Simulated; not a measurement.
Values are calculated unless marked as measured or tabulated.
All-electron atom: Pt+ in [Kr] 4d10 4f14 5s1 5p6 5d9 6d1 (not the ground configuration).

Level of theory: scalar-relativistic Kohn-Sham, LDA (Slater exchange, Perdew-Wang correlation), spin-polarised, spherical densities, point nucleus; open shells are filled with parallel spins first (spin-orbit coupling, left out, can overturn this in heavy ions) (a radial shooting solver on a logarithmic mesh with Libxc functionals).

Energy parts (hartree):
total: -18398.7887
kinetic: 20519.1212
electron-nucleus: -45681.1731
Hartree: 7106.4284
exchange-correlation: -343.1651

Orbitals (lengths in bohr, moments of r in powers of bohr):
orbital  occ.  eigenvalue (hartree)      <r^2>      <r>       <r^4>
1s up       1             -2881.036  0.0004064  0.01715   4.523e-07
1s down     1             -2881.027  0.0004064  0.01715   4.523e-07
2s up       1             -506.7834   0.006206  0.07238  0.00006665
2s down     1             -506.7756   0.006206  0.07238  0.00006665
2p up       3             -439.4324   0.005204  0.06524  0.00005369
2p down     3             -439.4252   0.005204  0.06524  0.00005369
3s up       1             -119.5965    0.04009   0.1872    0.002420
3s down     1             -119.5901    0.04009   0.1872    0.002420
3p up       3             -99.98791    0.04110   0.1883    0.002646
3p down     3             -99.98142    0.04110   0.1883    0.002646
3d up       5             -78.69918    0.03403   0.1705    0.002034
3d down     5             -78.69214    0.03403   0.1705    0.002034
4s up       1             -26.26396     0.1947   0.4153     0.05480
4s down     1             -26.25244     0.1946   0.4152     0.05474
4p up       3             -19.83204     0.2223   0.4422     0.07325
4p down     3             -19.81935     0.2221   0.4421     0.07311
4d up       5             -12.02243     0.2536   0.4684      0.1024
4d down     5             -12.00703     0.2533   0.4681      0.1020
5s up       1              -4.46506      1.002   0.9451       1.457
5s down     0              -4.40990      1.003   0.9453       1.463
4f up       7              -3.33570     0.3224   0.5149      0.2162
4f down     7              -3.31535     0.3207   0.5136      0.2136
5p up       3              -2.75279      1.339    1.089       2.707
5p down     3              -2.69926      1.346    1.091       2.741
5d up       5              -0.83646      2.709    1.521       13.04
5d down     4              -0.79614      2.774    1.538       13.73
6d up       1              -0.15767      37.81    5.799        2149
6d down     0              -0.13597      41.62    6.059        2680

The highest occupied level is 6d up at -4.290 eV. The configuration is held as typed, so some empty levels lie below it. Spin moment in Bohr magnetons: 3. Summed over all electrons, <r^2> = 80.98 bohr^2, which gives a Langevin (diamagnetic) susceptibility term of -64.1 x 10^-6 cm^3/mol. The density falls to 0.001 e/bohr^3 at r = 4.23 bohr.

The run behind this took 0.41 s (wall time) on one thread (processor not recorded).
